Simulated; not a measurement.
Nudged elastic band run: ClFH₄W

Input:

```yaml
crystal:
  periodic: [false, false, false]
  atoms:
    - { symbol: W, position_ang: [0.045263, -0.234569, 0.357027] }
    - { symbol: F, position_ang: [0.690824, -0.173256, 2.11399] }
    - { symbol: H, position_ang: [1.361206, 0.776203, 0.158119] }
    - { symbol: H, position_ang: [-0.199491, 1.13334, -0.593312] }
    - { symbol: H, position_ang: [-1.505482, 0.443716, 0.372333] }
    - { symbol: Cl, position_ang: [-0.296867, -2.382296, -0.354454] }
    - { symbol: H, position_ang: [0.844147, -0.233137, -1.114203] }
basis:
  gaussian: { orbitals: def2-SVP }
hamiltonian:
  xc: b3lyp
  dispersion: d4
neb:
  order_check: false
  images: 5
  f_tol: 0.05
  max_iterations: 60
  final_atoms:
    - { symbol: W, position_ang: [-0.17235429, -0.19583349, 0.32053473] }
    - { symbol: F, position_ang: [0.10594941, 0.98443189, 1.70102957] }
    - { symbol: H, position_ang: [1.84487472, -0.03257952, 0.14682125] }
    - { symbol: H, position_ang: [1.58501615, 0.49222298, -0.43573976] }
    - { symbol: H, position_ang: [-1.77589462, -0.47868032, 0.84434542] }
    - { symbol: Cl, position_ang: [0.02855129, -2.20684513, -0.67767152] }
    - { symbol: H, position_ang: [-0.67654267, 0.76728457, -0.9598197] }
  initial_path:
    images:
      - { positions_ang: [[0.045263, -0.234569, 0.357027], [0.690824, -0.173256, 2.11399], [1.361206, 0.776203, 0.158119], [-0.199491, 1.13334, -0.593312], [-1.505482, 0.443716, 0.372333], [-0.296867, -2.382296, -0.354454], [0.844147, -0.233137, -1.114203]] }
      - { positions_ang: [[0.03317552, -0.15951308, 0.23324736], [0.73562503, -0.07652991, 2.02998392], [1.46925481, 0.53277288, 0.41214015], [-0.12656976, 1.32435262, -0.44030728], [-1.57291248, 0.29364944, 0.20836639], [-0.19966899, -2.38604271, -0.18549843], [0.60069588, -0.19868824, -1.31843211]] }
      - { positions_ang: [[0.02108803, -0.08445716, 0.10946772], [0.78042606, 0.02019617, 1.94597783], [1.57730361, 0.28934277, 0.6661613], [-0.05364852, 1.51536523, -0.28730256], [-1.64034295, 0.14358288, 0.04439978], [-0.10247099, -2.38978942, -0.01654286], [0.35724476, -0.16423948, -1.52266121]] }
      - { positions_ang: [[0.00900055, -0.00940124, -0.01431192], [0.82522709, 0.11692226, 1.86197175], [1.68535242, 0.04591265, 0.92018245], [0.01927271, 1.70637785, -0.13429784], [-1.70777343, -0.00648368, -0.11956683], [-0.00527298, -2.39353612, 0.1524127], [0.11379364, -0.12979071, -1.72689032]] }
      - { positions_ang: [[-0.05145106, -0.07154532, 0.09730363], [0.58546787, 0.40609214, 1.80832436], [1.73852652, 0.01974859, 0.66239539], [0.54118719, 1.30165956, -0.23477848], [-1.73048049, -0.16388256, 0.20173726], [0.00600178, -2.33130579, -0.12428204], [-0.1496518, 0.16923438, -1.47120011]] }
      - { positions_ang: [[-0.11190267, -0.1336894, 0.20891918], [0.34570864, 0.69526201, 1.75467696], [1.79170062, -0.00641546, 0.40460832], [1.06310167, 0.89694127, -0.33525912], [-1.75318756, -0.32128144, 0.52304134], [0.01727653, -2.26907546, -0.40097678], [-0.41309724, 0.46825948, -1.21550991]] }
      - { positions_ang: [[-0.17235429, -0.19583349, 0.32053473], [0.10594941, 0.98443189, 1.70102957], [1.84487472, -0.03257952, 0.14682125], [1.58501615, 0.49222298, -0.43573976], [-1.77589462, -0.47868032, 0.84434542], [0.02855129, -2.20684513, -0.67767152], [-0.67654267, 0.76728457, -0.9598197]] }
```

Run as:

```bash
$ dft run input.yaml --threads 1 --pin off --max-ram 2048MiB --backend cpu --events-out ev --progress --plain --runs-dir out
```

Output, in part (warnings, iteration lines):

```
NEB end point (image 0): max|allowed force component| = 1.359e-2 eV/Å (the criterion of neb.relax_end_points is 1.000e-2)
NEB end point (image 6): max|allowed force component| = 1.569e-2 eV/Å (the criterion of neb.relax_end_points is 1.000e-2)
NEB iter   1: max|band force component| = 4.921e0 eV/Å  barrier→ = 5.7046 eV  barrier← = 5.1084 eV  Δτ_max = 0.2000 Å  (313 SCF iters)
NEB iter   2: max|band force component| = 1.931e0 eV/Å  barrier→ = 4.9378 eV  barrier← = 4.3416 eV  Δτ_max = 0.2000 Å  (233 SCF iters)
NEB iter   3: max|band force component| = 2.324e0 eV/Å  barrier→ = 4.6881 eV  barrier← = 4.0919 eV  Δτ_max = 0.1026 Å  (198 SCF iters)
NEB iter   4: max|band force component| = 2.062e0 eV/Å  barrier→ = 4.5133 eV  barrier← = 3.9171 eV  Δτ_max = 0.1031 Å  (186 SCF iters)
NEB iter   5: max|band force component| = 1.693e0 eV/Å  barrier→ = 4.3186 eV  barrier← = 3.7224 eV  Δτ_max = 0.1000 Å  (184 SCF iters)
NEB iter   6: max|band force component| = 1.877e0 eV/Å  barrier→ = 4.0358 eV  barrier← = 3.4396 eV  Δτ_max = 0.0496 Å  (186 SCF iters)
NEB iter   7: max|band force component| = 2.399e0 eV/Å  barrier→ = 3.8806 eV  barrier← = 3.2844 eV  Δτ_max = 0.0250 Å  (190 SCF iters)
NEB iter   8: max|band force component| = 2.526e0 eV/Å  barrier→ = 3.8362 eV  barrier← = 3.2399 eV  Δτ_max = 0.0498 Å  (182 SCF iters)
NEB iter   9: max|band force component| = 2.859e0 eV/Å  barrier→ = 3.6124 eV  barrier← = 3.0161 eV  Δτ_max = 0.1008 Å  (193 SCF iters)
NEB iter  10: max|band force component| = 2.164e0 eV/Å  barrier→ = 3.2332 eV  barrier← = 2.6370 eV  Δτ_max = 0.1021 Å  (195 SCF iters)
NEB iter  11: max|band force component| = 5.063e0 eV/Å  barrier→ = 3.2463 eV  barrier← = 2.6500 eV  Δτ_max = 0.0500 Å  (195 SCF iters)
NEB iter  12: max|band force component| = 7.408e-1 eV/Å  barrier→ = 3.0665 eV  barrier← = 2.4703 eV  Δτ_max = 0.1018 Å  (190 SCF iters)
NEB iter  13: max|band force component| = 5.379e-1 eV/Å  barrier→ = 3.0400 eV  barrier← = 2.4438 eV  Δτ_max = 0.0994 Å  (185 SCF iters)
NEB iter  14: max|band force component| = 3.087e-1 eV/Å  barrier→ = 2.9557 eV  barrier← = 2.3595 eV  CI = image 3  Δτ_max = 0.1008 Å  (185 SCF iters)
NEB iter  15: max|band force component| = 3.743e-1 eV/Å  barrier→ = 2.9014 eV  barrier← = 2.3052 eV  CI = image 3  Δτ_max = 0.0507 Å  (184 SCF iters)
NEB iter  16: max|band force component| = 3.427e-1 eV/Å  barrier→ = 2.8841 eV  barrier← = 2.2879 eV  CI = image 3  Δτ_max = 0.0506 Å  (189 SCF iters)
NEB iter  17: max|band force component| = 2.277e-1 eV/Å  barrier→ = 2.8704 eV  barrier← = 2.2742 eV  CI = image 3  Δτ_max = 0.0505 Å  (188 SCF iters)
NEB iter  18: max|band force component| = 2.747e-1 eV/Å  barrier→ = 2.8672 eV  barrier← = 2.2709 eV  CI = image 3  Δτ_max = 0.0251 Å  (188 SCF iters)
NEB iter  19: max|band force component| = 3.570e-1 eV/Å  barrier→ = 2.8647 eV  barrier← = 2.2684 eV  CI = image 3  Δτ_max = 0.0125 Å  (184 SCF iters)
NEB iter  20: max|band force component| = 3.774e-1 eV/Å  barrier→ = 2.8631 eV  barrier← = 2.2669 eV  CI = image 3  Δτ_max = 0.0250 Å  (193 SCF iters)
NEB iter  21: max|band force component| = 3.869e-1 eV/Å  barrier→ = 2.8598 eV  barrier← = 2.2635 eV  CI = image 3  Δτ_max = 0.0512 Å  (184 SCF iters)
NEB iter  22: max|band force component| = 4.128e-1 eV/Å  barrier→ = 2.8553 eV  barrier← = 2.2591 eV  CI = image 3  Δτ_max = 0.1039 Å  (183 SCF iters)
NEB iter  23: max|band force component| = 6.043e-1 eV/Å  barrier→ = 2.8478 eV  barrier← = 2.2516 eV  CI = image 3  Δτ_max = 0.1039 Å  (187 SCF iters)
NEB iter  24: max|band force component| = 7.673e-1 eV/Å  barrier→ = 2.8533 eV  barrier← = 2.2570 eV  CI = image 3  Δτ_max = 0.0512 Å  (185 SCF iters)
NEB iter  25: max|band force component| = 7.770e-1 eV/Å  barrier→ = 2.8515 eV  barrier← = 2.2552 eV  CI = image 3  Δτ_max = 0.0499 Å  (187 SCF iters)
NEB iter  26: max|band force component| = 8.698e-1 eV/Å  barrier→ = 2.8546 eV  barrier← = 2.2584 eV  CI = image 3  Δτ_max = 0.1007 Å  (191 SCF iters)
NEB iter  27: max|band force component| = 9.693e-1 eV/Å  barrier→ = 2.8432 eV  barrier← = 2.2469 eV  CI = image 3  Δτ_max = 0.2000 Å  (190 SCF iters)
NEB iter  28: max|band force component| = 1.132e0 eV/Å  barrier→ = 2.8535 eV  barrier← = 2.2573 eV  CI = image 3  Δτ_max = 0.2000 Å  (198 SCF iters)
NEB iter  29: max|band force component| = 1.646e0 eV/Å  barrier→ = 2.8950 eV  barrier← = 2.2988 eV  CI = image 3  Δτ_max = 0.0987 Å  (204 SCF iters)
NEB iter  30: max|band force component| = 1.109e0 eV/Å  barrier→ = 2.9263 eV  barrier← = 2.3301 eV  CI = image 3  Δτ_max = 0.2000 Å  (185 SCF iters)
NEB iter  31: max|band force component| = 2.007e0 eV/Å  barrier→ = 2.9802 eV  barrier← = 2.3839 eV  CI = image 3  Δτ_max = 0.1030 Å  (209 SCF iters)
NEB iter  32: max|band force component| = 2.129e0 eV/Å  barrier→ = 2.9603 eV  barrier← = 2.3640 eV  CI = image 3  Δτ_max = 0.1035 Å  (192 SCF iters)
NEB iter  33: max|band force component| = 1.915e0 eV/Å  barrier→ = 2.9224 eV  barrier← = 2.3262 eV  CI = image 3  Δτ_max = 0.2000 Å  (200 SCF iters)
NEB iter  34: max|band force component| = 1.385e0 eV/Å  barrier→ = 2.8836 eV  barrier← = 2.2873 eV  CI = image 3  Δτ_max = 0.2000 Å  (214 SCF iters)
NEB iter  35: max|band force component| = 3.267e0 eV/Å  barrier→ = 2.9559 eV  barrier← = 2.3597 eV  CI = image 2  Δτ_max = 0.1874 Å  (199 SCF iters)
NEB iter  36: max|band force component| = 2.827e0 eV/Å  barrier→ = 2.8909 eV  barrier← = 2.2947 eV  CI = image 2  Δτ_max = 0.2000 Å  (196 SCF iters)
NEB iter  37: max|band force component| = 1.564e0 eV/Å  barrier→ = 3.1248 eV  barrier← = 2.5286 eV  CI = image 2  Δτ_max = 0.1977 Å  (209 SCF iters)
NEB iter  38: max|band force component| = 6.947e-1 eV/Å  barrier→ = 3.0156 eV  barrier← = 2.4193 eV  CI = image 3  Δτ_max = 0.2000 Å  (192 SCF iters)
NEB iter  39: max|band force component| = 4.591e0 eV/Å  barrier→ = 3.3423 eV  barrier← = 2.7461 eV  CI = image 2  Δτ_max = 0.0989 Å  (198 SCF iters)
NEB iter  40: max|band force component| = 2.238e0 eV/Å  barrier→ = 3.1268 eV  barrier← = 2.5306 eV  CI = image 2  Δτ_max = 0.1852 Å  (190 SCF iters)
NEB iter  41: max|band force component| = 1.333e0 eV/Å  barrier→ = 3.0716 eV  barrier← = 2.4754 eV  CI = image 2  Δτ_max = 0.1946 Å  (200 SCF iters)
NEB iter  42: max|band force component| = 7.315e-1 eV/Å  barrier→ = 2.8753 eV  barrier← = 2.2791 eV  CI = image 2  Δτ_max = 0.1985 Å  (197 SCF iters)
NEB iter  43: max|band force component| = 1.968e0 eV/Å  barrier→ = 2.8615 eV  barrier← = 2.2652 eV  CI = image 3  Δτ_max = 0.2000 Å  (194 SCF iters)
NEB iter  44: max|band force component| = 8.303e-1 eV/Å  barrier→ = 2.9531 eV  barrier← = 2.3569 eV  CI = image 2  Δτ_max = 0.2000 Å  (189 SCF iters)
NEB iter  45: max|band force component| = 6.970e-1 eV/Å  barrier→ = 2.7016 eV  barrier← = 2.1054 eV  CI = image 2  Δτ_max = 0.2000 Å  (193 SCF iters)
NEB iter  46: max|band force component| = 1.014e0 eV/Å  barrier→ = 2.6374 eV  barrier← = 2.0412 eV  CI = image 2  Δτ_max = 0.1001 Å  (195 SCF iters)
NEB iter  47: max|band force component| = 1.247e0 eV/Å  barrier→ = 2.6525 eV  barrier← = 2.0563 eV  CI = image 2  Δτ_max = 0.0986 Å  (191 SCF iters)
NEB iter  48: max|band force component| = 1.399e0 eV/Å  barrier→ = 2.7996 eV  barrier← = 2.2034 eV  CI = image 2  Δτ_max = 0.1982 Å  (187 SCF iters)
NEB iter  49: max|band force component| = 5.612e0 eV/Å  barrier→ = 2.5197 eV  barrier← = 1.9234 eV  CI = image 2  Δτ_max = 0.1012 Å  (207 SCF iters)
NEB iter  50: max|band force component| = 1.582e0 eV/Å  barrier→ = 2.3192 eV  barrier← = 1.7230 eV  CI = image 2  Δτ_max = 0.2000 Å  (184 SCF iters)
NEB iter  51: max|band force component| = 1.706e0 eV/Å  barrier→ = 1.8502 eV  barrier← = 1.2540 eV  CI = image 2  Δτ_max = 0.0977 Å  (190 SCF iters)
NEB iter  52: max|band force component| = 1.843e0 eV/Å  barrier→ = 1.7033 eV  barrier← = 1.1071 eV  CI = image 2  Δτ_max = 0.1979 Å  (177 SCF iters)
NEB iter  53: max|band force component| = 1.397e0 eV/Å  barrier→ = 1.5084 eV  barrier← = 0.9122 eV  CI = image 2  Δτ_max = 0.1895 Å  (195 SCF iters)
NEB iter  54: max|band force component| = 1.286e0 eV/Å  barrier→ = 1.1493 eV  barrier← = 0.5530 eV  CI = image 2  Δτ_max = 0.1971 Å  (184 SCF iters)
NEB iter  55: max|band force component| = 1.541e0 eV/Å  barrier→ = 1.1781 eV  barrier← = 0.5819 eV  CI = image 2  Δτ_max = 0.1049 Å  (180 SCF iters)
NEB iter  56: max|band force component| = 8.693e-1 eV/Å  barrier→ = 1.3978 eV  barrier← = 0.8016 eV  CI = image 2  Δτ_max = 0.1949 Å  (174 SCF iters)
NEB iter  57: max|band force component| = 1.414e0 eV/Å  barrier→ = 1.4030 eV  barrier← = 0.8067 eV  CI = image 2  Δτ_max = 0.2000 Å  (193 SCF iters)
NEB iter  58: max|band force component| = 1.393e0 eV/Å  barrier→ = 1.6250 eV  barrier← = 1.0288 eV  CI = image 2  Δτ_max = 0.2000 Å  (198 SCF iters)
NEB iter  59: max|band force component| = 1.494e0 eV/Å  barrier→ = 1.7043 eV  barrier← = 1.1081 eV  CI = image 2  Δτ_max = 0.2000 Å  (206 SCF iters)
NEB iter  60: max|band force component| = 1.930e0 eV/Å  barrier→ = 1.7094 eV  barrier← = 1.1132 eV  CI = image 2  Δτ_max = 0.2000 Å  (197 SCF iters)
Error: NEB band did not converge after 60 iterations: max|band force component| = 1.93e0 eV/Å (threshold 5.0e-2); raise `neb.max_iterations` in a new run, which can start from the last band evaluated (`neb.initial_path`, with `crystal.atoms` and `neb.final_atoms` set to its first and last images), …
```

The run ended unconverged. The band didn't meet its force threshold, so its energies are provisional: the largest band force was still 1.93 eV/Å, and over the last iterations the top moved between 1.63 and 1.71 eV. Neighbouring images lie up to 2.6 Å apart, so the band is torn or far too coarse.

Final band (atoms are numbered from 1 in the order of the input):

```
image  path coordinate (Å)  energy (kJ/mol)  H3–H4 (Å)
    0                 0.00              0.0       1.77
    1                 1.64             43.5       1.79
    2                 3.27            164.9       0.85
    3                 5.14            102.4       1.58
    4                 6.69            118.3       1.44
    5                 9.08            126.9       1.78
    6                11.66             57.5       0.83
```

Time of the run: 19 min on 1 thread of Arm Neoverse V2 (shared host), peak memory 0.18 GiB.
